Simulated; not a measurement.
Reactions of `N[SiH3]`.

Program: an electronic-structure code. Geometries: PBE0-D4/def2-TZVP. ΔE: electronic, gas phase. CBS: MP2 limit from def2 TZ/QZ plus the TZ coupled-cluster correction, frozen cores. Small cases extrapolate CCSD(T) itself. DFT in def2-TZVPP. Open shells (•) are unrestricted, without spin–orbit coupling. Spin–orbit coupling would lower the free atoms: a little for F. Elements past krypton have def2 core potentials. Bonds to Cd, Ga, Ge are less sure, by a few kJ/mol each and by 10 to 20 or more in all where they break to atoms, as the def2 sets lack core-valence functions. Scalar relativity is left out up to krypton. Each species was taken in one conformer, which may not be the lowest.

```
                                                                     reaction  PBE0-D4 (kcal/mol)  MP2/CBS(def2) (kcal/mol)  ωB97X-V (kcal/mol)  PBE-D4 (kcal/mol)
                          `N[SiH3]` + `N[SiH](O)F` → `O[SiH](F)N[SiH3]` + NH₃                -2.3                      -2.7                -2.2               -2.3
                     `N[SiH3]` + `[OH][GaH][SH]` → `[SiH3][O][GaH][SH]` + NH₃               -13.8                     -14.8               -14.1              -13.0
                                         `N[SiH3]` + F• → `[NH][SiH3]`• + H–F               -22.2                     -24.9               -21.5              -27.4
                        `N[SiH3]` + `CC(C)O[SiH]` → `[SiH]O[SiH3]` + `CC(C)N`               -11.0                     -12.6               -11.5               -9.8
                                       `N[SiH3]` + `[OH]`• → `N[SiH2]`• + H₂O               -30.7                     -35.8               -27.2              -35.3
                         `N[SiH3]` + `[OH][Cd][F]` → `[F][Cd][O][SiH3]` + NH₃               -13.9                     -14.9               -15.0              -12.5
                    `N[SiH3]` + `[CH3][GeH2][SH]` → `N[SiH2][GeH2][SH]` + CH₄                -8.9                      -6.2                -6.6               -9.9
                                      `N[SiH3]` + `OBCl` → `[SiH3]OBCl` + NH₃                -8.8                     -10.6                -9.7               -8.4
`N[SiH3]` + `[SiH3][CH2][AlH][S][SiH3]` → `[SiH3][AlH][S][SiH3]` + `NC[SiH3]`                31.2                      38.8                33.2               29.4
                    `N[SiH3]` + `[CH3][GaH][SH]` → `[SiH3][GaH][SH]` + CH₃NH₂                20.2                      27.1                22.7               18.9
```

Task: Give the CCSD(T)/CBS values in the same order. (Estimate.)

Result: the program gave: -2.8, -14.9, -23.6, -12.3, -30.3, -15.0, -6.8, -10.6, 35.1, 24.1 kcal/mol.

Largest T1 diagnostic: 0.017, for `[OH][Cd][F]`.

Extrapolated directly: `N[SiH3]` + `OBCl` → `[SiH3]OBCl` + NH₃.

Wall times of runs on species here (2 to 14 atoms): PBE0-D4/def2-TZVPP single point (27 runs), 0.15 to 7.5 s each on 2 to 4 threads; PBE-D4/def2-TZVPP single point (27 runs), 0.2 to 4.8 s each on 2 to 4 threads; wB97X-V/def2-TZVPP single point (27 runs), 0.4 to 17 s each on 2 to 4 threads; CCSD(T)/def2-TZVPP single point (27 runs), 0.25 s to 20 min each on 2 to 4 threads, plus one NVIDIA H100 GPU for 4 of the runs; PBE0-D4/def2-TZVP relaxation (27 runs), 0.76 s to 2.2 min each on 2 to 4 threads, plus one NVIDIA H100 GPU for one of the runs; PBE0-D4/def2-TZVP vibrational analysis (26 runs), 0.8 s to 5.4 min each on 2 to 4 threads, plus one NVIDIA H100 GPU for one of the runs. They ran on various AMD EPYC, Arm Neoverse and Intel Xeon processors (where recorded). Some hosts and some GPUs were shared, and the program was a development build.
